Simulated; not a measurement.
Reactions of `CB([SiH3])BCl`.

Program: an electronic-structure code. Geometries: PBE0-D4/def2-TZVP. ΔE: electronic, gas phase. CCSD(T)/CBS adds triple-zeta CCSD(T) − MP2 to the extrapolated MP2 energy (def2 sets, frozen cores). This one scheme is used for every species. DFT in def2-TZVPP. For Se outer-core shells are correlated without core-valence functions, which leaves a few kJ/mol of doubt a bond. Scalar relativity is left out up to krypton. One conformer a species, not always the lowest.

```json
{"reaction": "`CB([SiH3])BCl` + `C=C` → `C=CB(C)[SiH3]` + `BCl`", "MP2/CBS(def2) (kJ/mol)": "-30", "ωB97M-V (kJ/mol)": "-24", "ωB97X-V (kJ/mol)": "-22", "CCSD(T)/CBS(def2) (kJ/mol)": "-24"}
{"reaction": "`CB([SiH3])BCl` + `C[Si]Cl` → `CBB(C)[SiH3]` + `Cl[Si]Cl`", "MP2/CBS(def2) (kJ/mol)": "-47", "ωB97M-V (kJ/mol)": "-51", "ωB97X-V (kJ/mol)": "-46", "CCSD(T)/CBS(def2) (kJ/mol)": "-45"}
{"reaction": "`CB([SiH3])BCl` + H₂S → `CB([SiH3])BS` + HCl", "MP2/CBS(def2) (kJ/mol)": "-5", "ωB97M-V (kJ/mol)": "-3", "ωB97X-V (kJ/mol)": "-3", "CCSD(T)/CBS(def2) (kJ/mol)": "-5"}
{"reaction": "`CB([SiH3])BCl` + BH₃ → `BB(C)BCl` + SiH₄", "MP2/CBS(def2) (kJ/mol)": "-17", "ωB97M-V (kJ/mol)": "-22", "ωB97X-V (kJ/mol)": "-21", "CCSD(T)/CBS(def2) (kJ/mol)": "-18"}
{"reaction": "`CB([SiH3])BCl` + `[SiH3][SeH]` → `[SiH3][Se]BCl` + `CB[SiH3]`", "MP2/CBS(def2) (kJ/mol)": "-87", "ωB97M-V (kJ/mol)": "-73", "ωB97X-V (kJ/mol)": "-71", "CCSD(T)/CBS(def2) (kJ/mol)": "-77"}
{"reaction": "`CB([SiH3])BCl` + `CCN` → `CCB(C)[SiH3]` + `NBCl`", "MP2/CBS(def2) (kJ/mol)": "-223", "ωB97M-V (kJ/mol)": "-217", "ωB97X-V (kJ/mol)": "-210", "CCSD(T)/CBS(def2) (kJ/mol)": "-213"}
{"reaction": "`CB([SiH3])BCl` + `C=N` → `C=NB(C)[SiH3]` + `BCl`", "MP2/CBS(def2) (kJ/mol)": "-131", "ωB97M-V (kJ/mol)": "-126", "ωB97X-V (kJ/mol)": "-120", "CCSD(T)/CBS(def2) (kJ/mol)": "-123"}
{"reaction": "`CB([SiH3])BCl` + `O[SiH3]` → `[SiH3]OBCl` + `CB[SiH3]`", "MP2/CBS(def2) (kJ/mol)": "-148", "ωB97M-V (kJ/mol)": "-149", "ωB97X-V (kJ/mol)": "-146", "CCSD(T)/CBS(def2) (kJ/mol)": "-145"}
{"reaction": "`CB([SiH3])BCl` + H–F → `CB(F)[SiH3]` + `BCl`", "MP2/CBS(def2) (kJ/mol)": "-140", "ωB97M-V (kJ/mol)": "-151", "ωB97X-V (kJ/mol)": "-150", "CCSD(T)/CBS(def2) (kJ/mol)": "-141"}
{"reaction": "`CB([SiH3])BCl` + CH₄ → `CBB(C)[SiH3]` + HCl", "MP2/CBS(def2) (kJ/mol)": "100", "ωB97M-V (kJ/mol)": "94", "ωB97X-V (kJ/mol)": "95", "CCSD(T)/CBS(def2) (kJ/mol)": "96"}
```

Largest T1 diagnostic: 0.015, for `C=NB(C)[SiH3]`.

Wall times of runs on species here (2 to 16 atoms): PBE0-D4/def2-TZVPP single point (26 runs), 0.15 to 4.4 s each on 2 to 4 threads; B97M-V/def2-TZVPP single point (19 runs), 0.45 to 12 s each on 2 to 4 threads; wB97X-V/def2-TZVPP single point (26 runs), 0.4 to 12 s each on 2 to 4 threads; PBE0-D4/def2-TZVP vibrational analysis (19 runs), 1.2 s to 3.2 min each on 2 to 4 threads; PBE0-D4/def2-TZVP relaxation (26 runs), 0.6 s to 2.1 min each on 2 to 4 threads; CCSD(T)/def2-TZVPP single point (26 runs), 0.25 s to 17 min each on 2 to 4 threads, plus one NVIDIA H100 GPU for one of the runs. They ran on various AMD EPYC, Arm Neoverse and Intel Xeon processors (where recorded). Some hosts and some GPUs were shared, and the program was a development build.
